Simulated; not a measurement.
Reaction (formal exchange of groups at a Ge–Sb bond): `C#[C][GeH2][SbH2]` + SiH₄ → `C#[C][GeH2][SiH3]` + `[SbH3]`

Isolated molecules relaxed with PBE0-D4/def2-TZVP; ΔE leaves out vibrations. CBS: MP2 limit from def2 TZ/QZ plus the TZ coupled-cluster correction, frozen cores. This one scheme is used for every species. Functionals use def2-TZVPP. B3LYP here is the variant with VWN-RPA as its local correlation; programs differ in this. def2 core potentials past Kr. For Ge, Sb outer-core shells are correlated without core-valence functions, which leaves a few kJ/mol of doubt a bond. Scalar relativity is left out up to krypton.

| level | ΔE (kJ/mol) | difference from CCSD(T)/CBS |
| --- | --- | --- |
| r2SCAN-D4 | 32.1 | -5.1 |
| PBE0-D4 | 31.9 | -5.3 |
| B3LYP-D4 | 36.5 | -0.7 |
| ωB97M-V | 34.0 | -3.2 |
| r2SCAN | 31.9 | -5.3 |
| PBE0 | 30.7 | -6.5 |
| B3LYP | 34.4 | -2.8 |
| CCSD/def2-TZVPP | 32.0 | -5.2 |
| HF/def2-QZVPP | 37.2 | 0.0 |
| SCS-MP2/def2-QZVPP | 42.0 | 4.8 |
| CCSD(T)/CBS | 37.2 | 0 |

Largest T1 diagnostic among the species: 0.014.

CCSD(T)/CBS has its own doubt, a few kJ/mol and more with outer-core shells, so smaller differences from it don't rank the levels.

Wall-clock times of runs on species here (4 to 10 atoms): PBE0-D4/def2-TZVPP single point (4 runs), 0.35 to 2.9 s each; CCSD(T)/def2-TZVPP single point (4 runs), 1 s to 2 min each. They ran on 2 to 4 threads of Arm Neoverse V1 or virtual AMD Turin (where recorded). Some hosts were shared, so the times are rough. The program was a development build.
